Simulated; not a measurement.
Results of a calculation; reference values are marked as such.
All-electron atom: Po II in [Hg] 6p3.

Level of theory: non-relativistic Kohn-Sham, r2SCAN, spin-polarised, spherical densities, point nucleus; open shells are filled with parallel spins first (spin-orbit coupling, left out, can overturn this in heavy ions); meta-GGA in the generalised Kohn-Sham scheme; relativity is left out, which matters for an element this heavy (a radial shooting solver on a logarithmic mesh with Libxc functionals).

Energy parts (eV):
part                       energy
total                  -562748.01
kinetic                 562622.24
electron-nucleus      -1337574.12
Hartree                 222474.42
exchange-correlation    -10270.55

Orbitals (lengths in bohr, moments of r in powers of bohr):
orbital  occ.  eigenvalue (eV)      <r>      <r^2>
1s up       1        -83174.79  0.01802  0.0004337
1s down     1        -83174.71  0.01802  0.0004337
2s up       1        -14135.43  0.07567   0.006710
2s down     1        -14135.43  0.07567   0.006710
2p up       3        -13620.17  0.06391   0.004943
2p down     3        -13620.13  0.06391   0.004943
3s up       1        -3426.017   0.1898    0.04104
3s down     1        -3426.003   0.1898    0.04103
3p up       3        -3179.934   0.1805    0.03766
3p down     3        -3179.899   0.1805    0.03766
3d up       5        -2721.308   0.1572    0.02883
3d down     5        -2721.271   0.1572    0.02883
4s up       1        -794.9473   0.4123     0.1913
4s down     1        -794.8859   0.4123     0.1913
4p up       3        -684.8924   0.4144     0.1947
4p down     3        -684.8210   0.4144     0.1946
4d up       5        -481.7403   0.4170     0.2001
4d down     5        -481.6614   0.4170     0.2001
4f up       7        -206.0967   0.4205     0.2095
4f down     7        -206.0088   0.4204     0.2094
5s up       1        -148.6036   0.9036     0.9129
5s down     1        -148.4170   0.9042     0.9139
5p up       3        -110.3105   0.9618      1.040
5p down     3        -110.1490   0.9617      1.039
5d up       5         -46.9440    1.158      1.542
5d down     5         -46.6400    1.148      1.511
6s up       1         -22.3984    2.284      5.845
6s down     1         -19.5493    2.256      5.721
6p up       3         -14.1728    2.658      7.945
6p down     0         -11.0923    2.619      7.718

The highest occupied level is 6p up at -14.173 eV. Summed over all electrons, <r^2> = 65.85 bohr^2, which gives a Langevin (diamagnetic) susceptibility term of -52.2 x 10^-6 cm^3/mol.

The calculation behind this took 0.41 s of wall time on one thread (processor not recorded).
